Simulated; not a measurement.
Saddle point of CH₇AlN₂, closed shell (CH₇AlN₂ ([CH3][Al]([NH2])[NH2]) → CH₄AlN ([CH3][Al][NH]) + NH₃ (still joined by a long Al–N bond); bonds formed: N2–H4; bonds broken: N3–H4; bonds weakened to dative contacts: Al1–N2), PBE0-D4/def2-TZVP structure:

```
atom    x (Å)    y (Å)    z (Å)
 Al1  -0.2402  -0.3212   0.1000
  N2   1.3087   0.1876  -0.9872
  N3   0.0363  -1.8638  -0.5712
  H4   1.0865  -0.9652  -1.1461
  C5  -1.1803   0.9619   1.2209
  H6   1.2137   0.7440  -1.8266
  H7   2.2122   0.3784  -0.5739
  H8  -0.3255  -2.8011  -0.5563
  H9  -1.6503   1.7433   0.6162
 H10  -0.4970   1.4585   1.9162
 H11  -1.9643   0.4777   1.8080
```

Energies are electronic, without zero-point energy. Barriers and step energies count from the start structure reached by relaxing down the imaginary mode; all methods use the PBE0-D4 structures, on which another method's saddle can fall below an end. Computed with an electronic-structure code (basis: def2-TZVPP, with def2-QZVPP for the basis limit); correlated methods freeze the cores. B3LYP uses VWN-RPA correlation. Extrapolation: Hartree–Fock as exp(−7.88 √X), correlation as X^−2.97.

| method | barrier (kcal/mol) | step energy (kcal/mol) |
| --- | --- | --- |
| SPW92 | 45.85 | 47.28 |
| PBE-D4 | 49.95 | 48.21 |
| BLYP-D4 | 52.83 | 49.39 |
| r2SCAN-D4 | 54.65 | 52.27 |
| B97M-V | 58.28 | 53.45 |
| PBE0-D4 | 55.26 | 52.93 |
| B3LYP-D4 | 56.93 | 53.26 |
| r2SCAN0-D4 | ? | 55.30 |
| BHLYP-D4 | 62.81 | 58.15 |
| CAM-B3LYP-D4 | 58.87 | 55.65 |
| wB97X-V | ? | 55.79 |
| wB97M-V | 58.02 | 54.23 |
| B2PLYP | ? | 52.70 |
| PBE-QIDH | 57.67 | 54.48 |
| RPA on PBE | 56.53 | 51.41 |
| HF | 72.30 | 64.14 |
| MP2 | 56.06 | 52.26 |
| CCSD | 60.63 | 55.53 |
| CCSD(T) | 57.61 | 52.94 |

Problem. Fill in the withheld barriers. (Judge from chemistry; the value comes from the calculation.)

Solution. By the calculation: B2PLYP 56.86; wB97X-V 59.27; r2SCAN0-D4 58.05 kcal/mol. Each is the energy of the saddle less that of the start structure, by the same method.

For comparison, the barrier by CCSD(T) at an estimated basis limit (MP2 extrapolated from triple and quadruple zeta, plus CCSD(T) − MP2 in triple zeta) is 57.88 kcal/mol.

T1 diagnostic: at most 0.018.

Labels in which every atom is bracketed show which atoms are joined, not bond orders.

For scale, one of the runs: CCSD(T)/def2-TZVPP, 233 basis functions, launched by `dft run in.yaml --threads 4 --pin off --events-out ev --progress --plain --max-ram 9574MiB`. Hardware: 4 CPU threads of an Intel Xeon, shared host. Wall time 88 s; peak host memory 4.1 GiB.
